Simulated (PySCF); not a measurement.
Input for PySCF:
```python
from pyscf import gto, scf, dft

mol = gto.M(
    atom='''
C    -1.78585187   -0.11350895    0.03121048
Te    0.32967253    0.01682145   -0.00433466
H    -2.16148071   -0.84754375   -0.69940252
H    -2.16932593   -0.24143550    1.05604311
H    -2.09705358    0.89531761   -0.31850103
''',
    basis='sto-3g',
    charge=1,
    verbose=4,
)

mf = dft.RKS(mol)
mf.xc = 'b97-1'
mf.kernel()
mf.analyze()
```

### Question
The run holds CH3Te+ as a closed-shell singlet, without relativistic effects. The triplet, which is likely lower, was not tried. What does this run give for the HOMO-LUMO gap, total energy, number of basis functions, HOMO energy?

### Answer

```
Item                              Result
-------------------------  -------------
HOMO-LUMO gap                    0.59 eV
total energy               -6588.1119 Eh
number of basis functions             35
HOMO energy                    -11.67 eV
```
